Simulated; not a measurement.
**1,2-elimination**

Start structure (CH$_{6}$O$_{3}$Si, closed shell), relaxed at PBE0-D4/def2-TZVP:

Si1  (-0.246, -0.231, 0.164)
C2  (0.853, 1.150, -0.380)
O3  (0.053, -1.631, -0.651)
H4  (-0.040, -1.622, -1.604)
O5  (-1.776, 0.312, -0.050)
O6  (-0.031, -0.640, 1.736)
H7  (0.693, 2.031, 0.246)
H8  (0.647, 1.435, -1.415)
H9  (1.904, 0.863, -0.306)
H10  (-2.477, -0.196, 0.362)
H11  (0.420, -1.470, 1.896)
(Å)

The step: CH₆O₃Si ([CH3][Si]([OH])([OH])[OH]) → SiH₂O₃ ([O][Si]([OH])[OH]) + CH₄; bonds formed: C2–H4; bonds broken: Si1–C2, O3–H4. Basis: def2-TZVPP and def2-QZVPP; cores frozen in the correlated methods. Extrapolation: Hartree–Fock as exp(−7.88 √X), correlation as X^−2.97. Energies below are by CCSD(T) at an estimated basis limit (MP2 extrapolated from triple and quadruple zeta, plus CCSD(T) − MP2 in triple zeta).

(1) What are the electronic barrier and the energy of the step, from the start structure to the end structure? (Judge from chemistry; the value comes from the calculation.)

No T1 diagnostic of these runs exceeds 0.015.

Answers

(1) By the calculation: Barrier 274.8 kJ/mol; step energy 173.4 kJ/mol (uphill); reverse barrier, their difference, 101.4 kJ/mol. Barrier and step energy count from the start structure, the reverse barrier from the end structure.

The saddle point: One imaginary mode of 1238i cm⁻¹.
```csv
pair,start (Å),saddle (Å),end (Å)
C2–H4,3.16,1.32,1.09
Si1–C2,1.85,2.13,3.18
O3–H4,0.96,1.43,2.73
```

Zero-point energy (harmonic, PBE0-D4): ZPE is 210.1 kJ/mol at the start and 200.0 kJ/mol at the saddle, so the barrier goes from 274.8 to 264.7 kJ/mol.

First-order rate constant out of the start structure at 298 K by transition-state theory, with harmonic vibrational free energies alone and no tunnelling: ΔA‡ = 266.4 kJ/mol, so k = (kB T/h) exp(−ΔA‡/kB T) ≈ 10^-34 s⁻¹ (an order of magnitude at best: rotation, the number of equivalent paths and anharmonicity are left out).

Labels in which every atom is bracketed show which atoms are joined, not bond orders.

For scale, one of the runs: CCSD(T)/def2-TZVPP, 250 basis functions, launched by `dft run in.yaml --threads 8 --pin off --events-out ev --progress --plain --max-ram 19148MiB`. Hardware: 8 CPU threads of an Intel Xeon 6975P-C, shared host. Wall time 26 s; peak host memory 6.2 GiB.
